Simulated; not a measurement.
Born–Oppenheimer molecular dynamics of CH₅BF₂O (10 atoms, charge 0, multiplicity 1). It starts at the highest image of a converged band. Of that band: The profile has 2 maxima (images 2, 5) with wells between them (image 3): this band takes more than one step, which may be the mechanism or a detour left from its start path. Neighbouring images differ by up to 1.2 eV, so the band resolves the path poorly. A vibrational analysis at the climbing image gives one clearly imaginary mode, 1234i cm⁻¹: a first-order saddle point.

Theory: RKS PBE-D4/def2-SVP.

| Quantity | Value |
| --- | --- |
| ensemble | NVE (velocity Verlet) |
| time step | 0.5 fs |
| steps asked | 200 |
| starting velocities drawn for | 300 K |
| seed | 11288 |

First frame:

```xyz
10
Properties=species:S:1:pos:R:3
B -0.076 -0.209 0.047
H 0.018 0.031 1.437
F 0.834 0.557 -0.587
F -1.375 -0.097 -0.324
O 0.392 -1.675 0.222
C -0.518 -2.741 -0.084
H -0.132 -3.667 0.384
H -1.544 -2.531 0.282
H -0.556 -2.882 -1.183
H 0.239 -0.994 1.266
```

Q: How far do the bonds stretch over the last three quarters of this one trajectory? (Pairs bonded in most of those frames.)

A: 
```tsv
bond	mean (Å)	spread (Å)	shortest	longest
B1–H2	1.214	0.017	1.18	1.25
B1–F3	1.351	0.038	1.28	1.40
B1–F4	1.354	0.046	1.26	1.42
O5–C6	1.440	0.061	1.35	1.54
O5–H10	0.989	0.042	0.92	1.05
C6–H7	1.113	0.016	1.09	1.14
C6–H8	1.109	0.005	1.10	1.12
C6–H9	1.112	0.008	1.10	1.13
```

Mean temperature of the second half: 532 K. The conserved energy stayed within 0.18 meV per atom of its start (net change 0.094 meV per atom), so the integration is sound. The kinetic energy rose, since the run started high on the potential surface and went downhill. It ends in pieces (BF2H + CH4O), so much of that is their flight and rotation, not heat. A run of 0.1 ps of so small a system gives no equilibrium averages. The orbitals stay closed-shell, which can raise the energy where a bond breaks towards radicals; this wasn't checked here.

Time of the run: 4.6 min on 2 threads of Arm Neoverse V2, with other jobs on the host, peak memory 0.12 GiB.
